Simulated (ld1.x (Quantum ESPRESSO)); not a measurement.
## silicon (Si): ultrasoft pseudisation with PBE, non-relativistic reference atom.

ld1.x (Quantum ESPRESSO) 7.5 was run on this input:

```
&input
   title='Si', zed=14., rel=0, dft='PBE', iswitch=3,
   config='[Ne] 3s2 3p1',
   nld=2, rlderiv=2.40, eminld=-3.0, emaxld=5.0, deld=0.02
 /
 &inputp
   pseudotype=3, tm=.true., lloc=-2, rcloc=1.00,
   nlcc=.true., new_core_ps=.true., rcore=0.65,
   which_augfun='PSQ', rmatch_augfun=0.95,
   file_pseudopw='Si.UPF', file_wfcaegen='ae.wfc', file_wfcncgen='nc.wfc', file_beta='beta', file_chi='chi', file_wfcusgen='us.wfc'
 /
4
3S  1  0   2.00   0.00  1.20  1.25  0.0
3S  1  0   0.00  -1.10  1.20  1.25  0.0
3P  2  1   1.00   0.00  1.60  2.20  0.0
3P  2  1   0.00   0.05  1.60  2.20  0.0
 &test
   configts(1)='3s2 3p1'
 /
```

Command:

```bash
ld1.x < Si.in > Si.out
```

Output (shortened: banner, matrices, multipoles, cross overlaps and the repeated all-electron block are left out):

```
[... start of the log left out ...]
      Wfc-us  3P rcutus= 2.194  Estimated cut-off energy=    18.05 Ry

     Q pseudized with Bessel functions
     Expected ecutrho=     321.3398 due to l1=  0   l2=  1

       Warning: n=1, l=0 expected 0 nodes, found 1
       Setting wfc to zero for this iteration
       (This warning will only be printed once per wavefunction)

       Zero norm: self consistency problem; state:  1 (l=  0, j=0.0)

     ------------------- End of pseudopotential generation -------------------

     Computing logarithmic derivative in   2.41021
       Zero norm: self consistency problem; state:  1 (l=  0, j=0.0)
       Zero norm: self consistency problem; state:  1 (l=  0, j=0.0)
       Zero norm: self consistency problem; state:  1 (l=  0, j=0.0)

       Warning: n=2, l=1 expected 0 nodes, found 1
       Setting wfc to zero for this iteration
       (This warning will only be printed once per wavefunction)

       Zero norm: self consistency problem; state:  2 (l=  1, j=0.0)
       Zero norm: self consistency problem; state:  1 (l=  0, j=0.0)
       Zero norm: self consistency problem; state:  2 (l=  1, j=0.0)
       Zero norm: self consistency problem; state:  1 (l=  0, j=0.0)
       Zero norm: self consistency problem; state:  2 (l=  1, j=0.0)
       Zero norm: self consistency problem; state:  1 (l=  0, j=0.0)
       Zero norm: self consistency problem; state:  2 (l=  1, j=0.0)

 %%%%%%%%%%%%%%%%%%%%%%%%%%%%%%%%%%%%%%%%%%%%%%%%%%%%%%%%%%%%%%%%%%%%%%%%%%%%%%
     Error in routine run_pseudo (1):
     Errors in PS-KS equation
 %%%%%%%%%%%%%%%%%%%%%%%%%%%%%%%%%%%%%%%%%%%%%%%%%%%%%%%%%%%%%%%%%%%%%%%%%%%%%%

     stopping ...
```

The run stopped because the pseudo-atom solver did not find the valence states with the expected number of nodes, which is the usual sign of a ghost state.

The run took about 0.32 s on one core of a shared server CPU.
